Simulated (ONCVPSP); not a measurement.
**Pseudopotentials across the periodic table**

Generated with ld1.x 7.5 (TM, RRKJ, ultrasoft, PAW), atompaw 4.2 or ONCVPSP 4.0.1. The cutoff is in Ry: for ld1.x and atompaw files where the sum of valence levels is converged to 10 mRy in a Bessel basis, for ONCV files where the hardest occupied wave has 1 mHa per electron of residual kinetic energy. The error is the largest all-electron minus pseudo excitation energy over each file’s own test configurations (ionisations up to +4, promotions, holes and added fractions of an electron), all of which were solved. The labels leave out finer settings (local radius, basis sizes, second energies), which also bear on the numbers. Spin-polarised tests are not counted. The rows are a selection from randomly drawn settings: files with unsolved tests, undetermined cutoffs or missed reference levels are left out.

A true bound ghost makes a file unfit for plane-wave use even where its test errors are small: the radial tests pick states by their node count and pass the ghost by.

| element | potential | cutoff (Ry) | largest error (meV) | bound ghosts |
| --- | --- | --- | --- | --- |
| O | ONCV, PBE, fully relativistic, rc 0.65/1.55/1.40 (spd), local smoothed, core correction yes, reference 2s2 2p4, qcut 12.9/9.2/6, projectors 1/2/1 | 87 | +2640 | none |
| Mn | ONCV, LDA (Perdew-Wang 92), scalar-relativistic, rc 1.30/1.25/1.80 (spd), local smoothed, core correction yes, reference 3s2 3p6 3d5 4s2, qcut 7.3/8.7/10.5, projectors 3/2/1 | 73 | +49 | none |
| Rb | ONCV, PBE, fully relativistic, rc 2.70/1.90/2.35 (spd), local smoothed, core correction yes, reference 4s2 4p6 5s1, qcut 5.8/5.8/3.7, projectors 2/2/2 | 28 | -198 | none |
| Zr | ONCV, PBE, scalar-relativistic, rc 1.60/1.35/2.90/2.35 (spdf), local smoothed, core correction yes, reference 4s2 4p6 4d2 5s1, qcut 8.3/5.5/5.3/4.8, projectors 2/2/2/2 | 69 | +40 | none |
| Zr | ONCV, PBE, fully relativistic, rc 1.75/1.45/2.00 (spd), local smoothed, core correction no, reference 4s2 4p6 4d2 5s1.75, qcut 6.7/5.7/5.1, projectors 2/2/1 | 47 | -1.6 | none |
| Zr | ONCV, revPBE, scalar-relativistic, rc 1.80/1.65/1.65/1.80 (spdf), local d, core correction no, reference 4s2 4p6 4d2 5s2, qcut 6.2/8.5/7.4/5.8, projectors 3/2/0/1 | 49 | -3.4 | s |
| In | ONCV, PBEsol, scalar-relativistic, rc 1.35/1.05/1.15/1.15 (spdf), local smoothed, core correction no, reference 4s2 4p6 4d10 5s1.5, qcut 7.7/8.5/7.8/10.6, projectors 2/1/2/2 | 178 | +153 | none |
| Hf | ONCV, PBEsol, scalar-relativistic, rc 2.15/1.80/1.80 (spd), local d, core correction yes, reference 5s2 5p6 5d2 6s1.75, qcut 6.8/7.6/8.2, projectors 2/2/0 | 34 | -2.0 | none |

(1) Fill in the row for U: ONCV, LDA (Perdew-Wang 92), scalar-relativistic, rc 1.80/2.60/3.90/1.30 (spdf), local smoothed, core correction yes, reference 5f3 6s2 6p6 6d1, qcut 3.2/5.4/3.7/9.4, projectors 2/2/3/1.

(2) Fill in the row for N: ONCV, LDA (Perdew-Zunger), scalar-relativistic, rc 0.70/1.40/1.15 (spd), local smoothed, core correction no, reference 2s2 2p2.75, qcut 10.9/7.7/8.9, projectors 1/2/1.

Answers

(1) cutoff 123 Ry, largest error +9.2 meV, bound ghosts: s, p.

(2) cutoff 103 Ry, largest error +664 meV, bound ghosts: none.

Run times: 10 timed runs behind this needed 2.9 to 11 s of wall time each (median 5.8 s), on one thread (processor not recorded).
